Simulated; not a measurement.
Series BX3: binding per atom (eV) at several levels, gas phase, relaxed structures. Core potentials for I in the def2 sets, no spin–orbit coupling. Binding counts from free atoms in the multiplicity of their measured ground term, without zero-point energy. A dash marks a value that wasn't run or was left out as unsound. The structures are stationary points that may keep the symmetry of their start.

| species | state | geometry | PBE-D4/def2-SVP | PBE-D4/def2-TZVP | r2SCAN-D4/def2-TZVP | PBE0-D4/def2-SVP | PBE0-D4/def2-TZVP | ωB97M-V/def2-TZVP |
| --- | --- | --- | --- | --- | --- | --- | --- | --- |
| BF3 | singlet | PBE-D4/def2-TZVP | 5.37 | 5.23 | 5.12 | 5.15 | 5.06 | 5.09 |
| BBr3 | singlet | PBE0-D4/def2-SVP | 3.24 | 3.17 | 3.11 | 3.16 | 3.09 | 2.99 |
| BI3 | singlet | PBE-D4/def2-SVP | 2.67 | 2.64 | 2.54 | 2.57 | 2.55 | 2.40 |
| B(OH)3 (BO3H3) | singlet | r2SCAN-D4/def2-TZVP | 4.65 | 4.60 | 4.52 | 4.51 | 4.47 | – |
| B(NH2)3 (BN3H6) | singlet | PBE-D4/def2-SVP | 4.03 | 4.02 | 3.90 | 3.94 | 3.92 | 3.94 |
| B(SiH3)3 (Si3BH9) | singlet | r2SCAN-D4/def2-SVP | 2.99 | 2.99 | 3.03 | 2.99 | 3.00 | 3.02 |
| B(CH2SiH3)3 (C3H15BSi3) | singlet | PBE-D4/def2-SVP | 3.65 | 3.63 | 3.63 | 3.64 | 3.62 | 3.63 |
| B(OEt)3 (C6H15BO3) | singlet | PBE-D4/def2-SVP | 4.41 | 4.36 | 4.28 | 4.34 | 4.28 | – |

**Question.** Estimate the rows for BH3 (singlet, r2SCAN-D4/def2-TZVP geometry); BCl3 (singlet, PBE-D4/def2-TZVP geometry); B(CN)3 (BC3N3) (singlet, B3LYP-D4/def2-SVP geometry); BMe3 (C3H9B) (singlet, r2SCAN-D4/def2-SVP geometry).

**Answer.** 
| species | state | geometry | PBE-D4/def2-SVP | PBE-D4/def2-TZVP | r2SCAN-D4/def2-TZVP | PBE0-D4/def2-SVP | PBE0-D4/def2-TZVP | ωB97M-V/def2-TZVP |
| --- | --- | --- | --- | --- | --- | --- | --- | --- |
| BH3 | singlet | r2SCAN-D4/def2-TZVP | 3.01 | 3.02 | 3.06 | 3.03 | 3.03 | 3.07 |
| BCl3 | singlet | PBE-D4/def2-TZVP | 3.76 | 3.68 | 3.62 | 3.67 | 3.60 | 3.57 |
| B(CN)3 (BC3N3) | singlet | B3LYP-D4/def2-SVP | 6.05 | 5.98 | 5.59 | 5.74 | 5.67 | – |
| BMe3 (C3H9B) | singlet | r2SCAN-D4/def2-SVP | 4.09 | 4.06 | 4.02 | 4.07 | 4.03 | 4.02 |

Run times: 143 timed runs behind this (inputs of 4 to 25 atoms) needed 0.2 to 31 s of wall time each (median 4.6 s), on 2 to 4 threads of various AMD EPYC, Arm Neoverse and Intel Xeon processors, plus one NVIDIA H100 GPU for 23 of the runs. Of these: PBE-D4/def2-SVP single point (12 runs), 0.2 to 8 s each on 2 to 4 threads, plus one NVIDIA H100 GPU for 2 of the runs; PBE-D4/def2-SVP relaxation (4 runs), 2 to 21 s each on 2 to 4 threads, plus one NVIDIA H100 GPU for 2 of the runs. The times give a sense of scale, and aren't a controlled comparison. The hosts and some GPUs were shared, and the program was a development build.
